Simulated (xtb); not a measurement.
xtb input (GFN2-xTB):

```bash
xtb mol.xyz --gfn 2 --sp --chrg 0 --uhf 1
```
mol.xyz:
```
3

Te    -0.02177081     0.04093935    -1.34056266
Te     0.01279236    -0.01002261     1.31143438
H      0.46687945    -1.60767013     1.51467034
```

Output:

```
           -------------------------------------------------
          |                Calculation Setup                |
           -------------------------------------------------

           -------------------------------------------------
          |                 G F N 2 - x T B                 |
           -------------------------------------------------

        Reference                      10.1021/acs.jctc.8b01176
      * Hamiltonian:
        H0-scaling (s, p, d)           1.850000    2.230000    2.230000
        zeta-weighting                 0.500000
      * Dispersion:
        s8                             2.700000
        a1                             0.520000
        a2                             5.000000
        s9                             5.000000
      * Repulsion:
        kExp                           1.500000    1.000000
        rExp                           1.000000
      * Coulomb:
        alpha                          2.000000
        third order                    shell-resolved
        anisotropic                    true
        a3                             3.000000
        a5                             4.000000
        cn-shift                       1.200000
        cn-exp                         4.000000
        max-rad                        5.000000

          ...................................................
          :                      SETUP                      :
          :.................................................:
          :  # basis functions                  21          :
          :  # atomic orbitals                  19          :
          :  # shells                            7          :
          :  # electrons                        13          :
          :  max. iterations                   250          :
          :  Hamiltonian                  GFN2-xTB          :
          :  restarted?                      false          :
          :  GBSA solvation                  false          :
          :  PC potential                    false          :
          :  electronic temp.          300.0000000     K    :
          :  accuracy                    1.0000000          :
          :  -> integral cutoff          0.2500000E+02      :
          :  -> integral neglect         0.1000000E-07      :
          :  -> SCF convergence          0.1000000E-05 Eh   :
          :  -> wf. convergence          0.1000000E-03 e    :
          :  Broyden damping             0.4000000          :
          :  net charge                          0          :
          :  unpaired electrons                  1          :
          ...................................................

 iter      E             dE          RMSdq      gap      omega  full diag
   1     -6.6426644 -0.664266E+01  0.219E+01    3.06       0.0  T
   2     -5.7871201  0.855544E+00  0.179E+01    3.03       1.0  T
   3     -3.3368286  0.245029E+01  0.406E+01    0.53       1.0  T
   4     -5.8978543 -0.256103E+01  0.322E+01    1.83       1.0  T
   5     -3.3822440  0.251561E+01  0.378E+01    0.55       1.0  T
   6     -6.6101162 -0.322787E+01  0.812E+00    3.19       1.0  T
   7     -6.6818255 -0.717093E-01  0.457E+00    3.33       1.0  T
   8     -6.6960043 -0.141789E-01  0.211E+00    3.38       1.0  T
   9     -6.6960134 -0.909812E-05  0.140E+00    3.39       1.0  T
  10     -6.6959065  0.106908E-03  0.107E+00    3.39       1.0  T
  11     -6.6960077 -0.101186E-03  0.702E-01    3.39       1.0  T
  12     -6.6960861 -0.784349E-04  0.529E-01    3.39       1.0  T
  13     -6.6961340 -0.478766E-04  0.384E-01    3.39       1.0  T
  14     -6.6961450 -0.110501E-04  0.257E-01    3.39       1.0  T
  15     -6.6961457 -0.688448E-06  0.184E-01    3.39       1.0  T
  16     -6.6961460 -0.283479E-06  0.145E-01    3.39       1.0  T
  17     -6.6961464 -0.405627E-06  0.895E-02    3.39       1.0  T
  18     -6.6961466 -0.174592E-06  0.416E-02    3.39       1.4  T
  19     -6.6961466 -0.310099E-07  0.120E-02    3.39       4.8  T
  20     -6.6961466  0.657889E-09  0.490E-03    3.39      11.8  T
  21     -6.6961466 -0.163582E-08  0.133E-03    3.39      43.5  T
  22     -6.6961466 -0.409051E-10  0.153E-04    3.39     377.0  T
  23     -6.6961466 -0.763833E-12  0.279E-05    3.39    2069.6  T

   *** convergence criteria satisfied after 23 iterations ***

         #    Occupation            Energy/Eh            Energy/eV
      -------------------------------------------------------------
         1        2.0000           -0.8254934             -22.4628
         2        2.0000           -0.8007814             -21.7904
         3        2.0000           -0.4645492             -12.6410
         4        2.0000           -0.4092254             -11.1356
         5        2.0000           -0.3816009             -10.3839
         6        2.0000           -0.3519073              -9.5759
         7        1.0000           -0.3261653              -8.8754 (HOMO)
         8                         -0.2017426              -5.4897 (LUMO)
         9                         -0.1696012              -4.6151
        10                         -0.0188391              -0.5126
        11                          0.0111221               0.3026
        12                          0.0271603               0.7391
       ...                                ...                  ...
        19                          0.9592250              26.1018
      -------------------------------------------------------------
                  HL-Gap            0.1244227 Eh            3.3857 eV
             Fermi-level           -0.3014951 Eh           -8.2041 eV

 SCC (total)                   0 d,  0 h,  0 min,  0.007 sec
 SCC setup                      ...        0 min,  0.000 sec (  2.339%)
 Dispersion                     ...        0 min,  0.000 sec (  1.433%)
 classical contributions        ...        0 min,  0.000 sec (  0.505%)
 integral evaluation            ...        0 min,  0.001 sec ( 11.436%)
 iterations                     ...        0 min,  0.005 sec ( 68.168%)
 molecular gradient             ...        0 min,  0.001 sec ( 13.589%)
 printout                       ...        0 min,  0.000 sec (  2.200%)

         :::::::::::::::::::::::::::::::::::::::::::::::::::::
         ::                     SUMMARY                     ::
         :::::::::::::::::::::::::::::::::::::::::::::::::::::
         :: total energy              -6.685959080997 Eh    ::
         :: gradient norm              0.009969779826 Eh/a0 ::
         :: HOMO-LUMO gap              3.385714617853 eV    ::
         ::.................................................::
         :: SCC energy                -6.696146610573 Eh    ::
         :: -> isotropic ES            0.000044415451 Eh    ::
         :: -> anisotropic ES         -0.001001583462 Eh    ::
         :: -> anisotropic XC         -0.005972712742 Eh    ::
         :: -> dispersion             -0.001961923283 Eh    ::
         :: repulsion energy           0.010187529577 Eh    ::
         :: add. restraining           0.000000000000 Eh    ::
         :: total charge              -0.000000000000 e     ::
         :::::::::::::::::::::::::::::::::::::::::::::::::::::

           -------------------------------------------------
          |                Property Printout                |
           -------------------------------------------------

    * Orbital Energies and Occupations

         #    Occupation            Energy/Eh            Energy/eV
      -------------------------------------------------------------
         1        2.0000           -0.8254934             -22.4628
         2        2.0000           -0.8007814             -21.7904
         3        2.0000           -0.4645492             -12.6410
         4        2.0000           -0.4092254             -11.1356
Note: The following floating-point exceptions are signalling: IEEE_UNDERFLOW_FLAG IEEE_DENORMAL
normal termination of xtb
         5        2.0000           -0.3816009             -10.3839
         6        2.0000           -0.3519073              -9.5759
         7        1.0000           -0.3261653              -8.8754 (HOMO)
         8                         -0.2017426              -5.4897 (LUMO)
         9                         -0.1696012              -4.6151
        10                         -0.0188391              -0.5126
        11                          0.0111221               0.3026
        12                          0.0271603               0.7391
        13                          0.0608927               1.6570
        14                          0.0623653               1.6970
        15                          0.1121455               3.0516
        16                          0.1197857               3.2595
        17                          0.1305194               3.5516
        18                          0.4933209              13.4239
        19                          0.9592250              26.1018
      -------------------------------------------------------------
                  HL-Gap            0.1244227 Eh            3.3857 eV
             Fermi-level           -0.3014951 Eh           -8.2041 eV

     #   Z          covCN         q      C6AA      α(0)
     1  52 Te       0.960    -0.014   429.626    38.629
     2  52 Te       1.905     0.048   417.627    37.771
     3   1 H        0.945    -0.034     3.722     3.016

 Mol. C6AA /au·bohr⁶  :       1855.322613
 Mol. C8AA /au·bohr⁸  :     177546.587007
 Mol. α(0) /au        :         79.415628

Wiberg/Mayer (AO) data.
largest (>0.10) Wiberg bond orders for each atom

 ---------------------------------------------------------------------------
     #   Z sym  total        # sym  WBO       # sym  WBO       # sym  WBO
 ---------------------------------------------------------------------------
     1  52 Te   1.572 --     2 Te   1.552
     2  52 Te   2.530 --     1 Te   1.552     3 H    0.979
     3   1 H    0.999 --     2 Te   0.979
 ---------------------------------------------------------------------------

Topologies differ in total number of bonds
Writing topology from bond orders to xtbtopo.mol

molecular dipole:
                 x           y           z       tot (Debye)
 q only:       -0.028       0.102       0.057
   full:       -0.021       0.108       1.224       3.124
molecular quadrupole (traceless):
                xx          xy          yy          xz          yz          zz
 q only:        0.169       0.138      -0.266      -0.128       0.448       0.097
  q+dip:        1.372      -0.037       1.532      -0.425       1.386      -2.904
   full:        0.841       0.184       0.257      -0.160       0.511      -1.098

           -------------------------------------------------
          | TOTAL ENERGY               -6.685959080997 Eh   |
          | GRADIENT NORM               0.009969779826 Eh/α |
          | HOMO-LUMO GAP               3.385714617853 eV   |
           -------------------------------------------------

------------------------------------------------------------------------
------------------------------------------------------------------------
 total:
 SCF:
```
